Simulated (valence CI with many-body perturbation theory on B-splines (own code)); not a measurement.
# Rf LXXIII: calculated level list

Computed by valence CI with perturbative core correlation (CI+MBPT): four valence electrons over a frozen Dirac-Fock core [Ar] 3d10, a basis of 11 s, 11 p, 10 d, 8 f, 5 g, 2 h functions for each j, with the one-electron correlation potential Σ1 (screened to all orders), the two-electron term Σ2, the three-electron term Σ3, Breit, model QED; selected single and double excitations, second order for the rest, scaled by the run's own slope (own B-spline code, finite nucleus).

No measured spectrum was set against this ion. As an estimate, large intervals hold to a few tenths of a per cent, small ones and those within an open d or f shell to about a per cent. Among the levels kept, up to 610 cm⁻¹ of a level comes from second order outside the variational space, and about a tenth of that is noise between levels of different J, which matters for small intervals.

Levels 136 to 170 of 170, with energies above the lowest level, (4s^2 4p1/2^2) J=0. "Leading %" is the weight of the configuration and term that name the level; weights of strongly mixed levels are sums over their largest components and can fall short. In the jj column 3d3/2^4 stands for four electrons in 3d with j = 3/2. Lifetimes count E1, E2, E3, M1 and M2 decay at the calculated energies, and are blank where another channel may lead or the interval is too uncertain; long ones can be off by a factor of two.

```tsv
No.	Configuration	Term	J	E (× 10³ cm⁻¹)	Leading %	g	Lifetime	Leading jj
136	4s4p²4f	³D°	1	17098	55	0.791	83.3 fs	4s 4p1/2 4p3/2 4f5/2 (83 %)
137	4s4p²4f	³H°	6	17134	64	1.215	1.63 ps	4s 4p1/2 4p3/2 4f7/2 (99 %)
138	4s4p²4f	³F°	2	17155	35	1.005	380 fs	4s 4p1/2 4p3/2 4f7/2 (84 %)
139	4s4p²4f	¹F°	3	17167	21	1.007	65.8 fs	4s 4p1/2 4p3/2 4f5/2 (56 %)
140	4s4p²4f	³F°	4	17169	57	1.180	668 fs	4s 4p1/2 4p3/2 4f7/2 (89 %)
141	4s4p²4f	³G°	5	17171	59	1.177	1.23 ps	4s 4p1/2 4p3/2 4f7/2 (87 %)
142	4s4p²4f	¹F°	3	17203	31	1.092	475 fs	4s 4p1/2 4p3/2 4f7/2 (92 %)
143	4s4p²4f	¹D°	2	17257	43	0.959	502 fs	4s 4p1/2 4p3/2 4f7/2 (92 %)
144	4p²4d²	³F	2	17263	40	0.770	2.29 ps	4p1/2^2 4d3/2^2 (99 %)
145	4s4p²4f	¹P°	1	17294	43	0.885	967 fs	4s 4p1/2 4p3/2 4f7/2 (92 %)
146	4s4p²4f	¹G°	4	17312	35	1.074	117 fs	4s 4p1/2 4p3/2 4f7/2 (88 %)
147	4s4p²4f	³G°	5	17315	39	1.087	109 fs	4s 4p1/2 4p3/2 4f7/2 (95 %)
148	4s4p²4f	³D°	3	17318	43	1.127	94.4 fs	4s 4p1/2 4p3/2 4f7/2 (84 %)
149	4s4p²4f	³G°	4	17330	31	1.155	69.9 fs	4s 4p1/2 4p3/2 4f7/2 (96 %)
150	4s4p²4f	³P°	2	17347	39	1.232	109 fs	4s 4p1/2 4p3/2 4f7/2 (93 %)
151	4s4p²4f	³F°	3	17381	38	1.104	74.3 fs	4s 4p1/2 4p3/2 4f7/2 (95 %)
152	4p²4d²	³P	0	17390	59		2.17 ps	4p1/2^2 4d3/2^2 (99 %)
153	4s²4d4f	³H°	4	17582	78	0.831	51.9 fs	4s^2 4d3/2 4f5/2 (94 %)
154	4s²4d4f	³F°	2	17637	54	0.825	46.1 fs	4s^2 4d3/2 4f5/2 (92 %)
155	4s4p4d²	⁵D°	4	17663	30	1.285	268 fs	4s 4p1/2 4d5/2^2 (93 %)
156	4s²4d4f	³G°	3	17714	69	0.822	48.7 fs	4s^2 4d3/2 4f5/2 (94 %)
157	4s4p4d²	³D°	2	17718	25	1.337	303 fs	4s 4p1/2 4d5/2^2 (96 %)
158	4s4p4d²	³G°	5	17750	38	1.199	332 fs	4s 4p1/2 4d5/2^2 (93 %)
159	4s²4d4f	³D°	1	17798	43	0.868	47.1 fs	4s^2 4d3/2 4f5/2 (94 %)
160	4s4p4d²	³D°	3	17810	28	1.213	303 fs	4s 4p1/2 4d5/2^2 (95 %)
161	4s4p4d²	³P°	0	17844	75		329 fs	4s 4p1/2 4d5/2^2 (98 %)
162	4s4p4d²	³G°	4	17869	27	1.061	275 fs	4s 4p1/2 4d5/2^2 (93 %)
163	4s4p4d²	³F°	2	17873	26	1.052	289 fs	4s 4p1/2 4d5/2^2 (95 %)
164	4s4p4d²	³P°	1	17888	30	1.166	264 fs	4s 4p1/2 4d5/2^2 (95 %)
165	4s4p4d²	³D°	3	17889	33	1.142	226 fs	4s 4p1/2 4d5/2^2 (89 %)
166	4s²4d4f	³G°	4	17944	35	1.063	49.4 fs	4s^2 4d3/2 4f7/2 (92 %)
167	4s4p4d²	³P°	1	17952	47	1.289	296 fs	4s 4p1/2 4d5/2^2 (97 %)
168	4s²4d4f	³F°	3	17988	46	1.140	47.9 fs	4s^2 4d3/2 4f7/2 (89 %)
169	4s²4d4f	³H°	5	17994	64	1.035	56.9 fs	4s^2 4d3/2 4f7/2 (91 %)
170	4s²4d4f	³P°	2	18037	51	1.296	47.5 fs	4s^2 4d3/2 4f7/2 (93 %)
```

Where two levels of one J and parity lie close, their mixing, g and order are uncertain.

Timing: the run behind this took 2.5 min of wall time on one thread of Arm Neoverse V1. The host was shared with other jobs.
